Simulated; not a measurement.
The same redistribution along the group C, Si, Ge, Sn.

Program: an electronic-structure code. Geometries: PBE0-D4/def2-TZVP. ΔE: electronic, gas phase. CCSD(T)/CBS adds triple-zeta CCSD(T) − MP2 to the extrapolated MP2 energy (def2 sets, frozen cores). DFT in def2-TZVPP. Elements past krypton have def2 core potentials. For Br, Ge, Sn, Zr outer-core shells are correlated without core-valence functions, which leaves a few kJ/mol of doubt a bond. Scalar relativity is left out up to krypton.

```tsv
reaction	LDA (SPW92) (eV)	CCSD(T)/CBS(def2) (eV)
`FC(F)(Cl)Br` + `[F][Zr]([F])([F])[Br]` → `FC(F)(Br)Br` + `[F][Zr]([F])([F])[Cl]`	0.03	0.02
`F[Si](F)(Cl)Br` + `[F][Zr]([F])([F])[Br]` → `F[Si](F)(Br)Br` + `[F][Zr]([F])([F])[Cl]`	0.07	0.08
`[F][Ge]([F])([Cl])[Br]` + `[F][Zr]([F])([F])[Br]` → `[F][Ge]([F])([Br])[Br]` + `[F][Zr]([F])([F])[Cl]`	-0.09	-0.06
`[F][Sn]([F])([Cl])[Br]` + `[F][Zr]([F])([F])[Br]` → `[F][Sn]([F])([Br])[Br]` + `[F][Zr]([F])([F])[Cl]`	-0.18	-0.17
```

Largest T1 diagnostic: 0.017, for `[F][Zr]([F])([F])[Cl]`.

Wall times of runs on species here (5 atoms): PBE0-D4/def2-TZVPP single point (10 runs), 1.6 to 4.6 s each; CCSD(T)/def2-TZVPP single point (10 runs), 17 s to 4.8 min each. They ran on 2 to 4 threads of various Arm Neoverse and Intel Xeon processors (where recorded). Some hosts were shared, and the program was a development build.
